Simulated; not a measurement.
Reactions of CH₅IOSi, SMILES `C[SiH](O)I`.

Calculated with an electronic-structure code (gas phase, PBE0-D4/def2-TZVP geometries, no zero-point term in ΔE). CBS: MP2 limit from def2 TZ/QZ plus the TZ coupled-cluster correction, frozen cores. This one scheme is used for every species. DFT in def2-TZVPP. Elements past krypton have def2 core potentials. For I outer-core shells are correlated without core-valence functions, which leaves a few kJ/mol of doubt a bond. Each species was taken in one conformer, which may not be the lowest.

| reaction | PBE0-D4 (kcal/mol) | CCSD(T)/CBS(def2) (kcal/mol) |
| --- | --- | --- |
| `C[SiH](O)I` → `CI` + `O[SiH]` | 83.1 | 79.9 |
| `C[SiH](O)I` + HCl → `C[SiH](Cl)I` + H₂O | -1.1 | -0.6 |
| `C[SiH](O)I` + `F[SiH3]` → `O[SiH](I)[SiH2]F` + CH₄ | 1.4 | 3.8 |
| `C[SiH](O)I` + H–F → `O[SiH](F)I` + CH₄ | -33.1 | -34.2 |
| `C[SiH](O)I` + `C=C` → `C=C[SiH](O)I` + CH₄ | -1.7 | -1.4 |

Largest T1 diagnostic: 0.016, for `O[SiH]`.

Wall-clock times of runs on species here: PBE0-D4/def2-TZVP vibrational analysis (11 runs), 0.8 s to 2.5 min each. They ran on 2 to 4 threads of various AMD EPYC and Arm Neoverse processors (where recorded). Some shared hosts; development build.
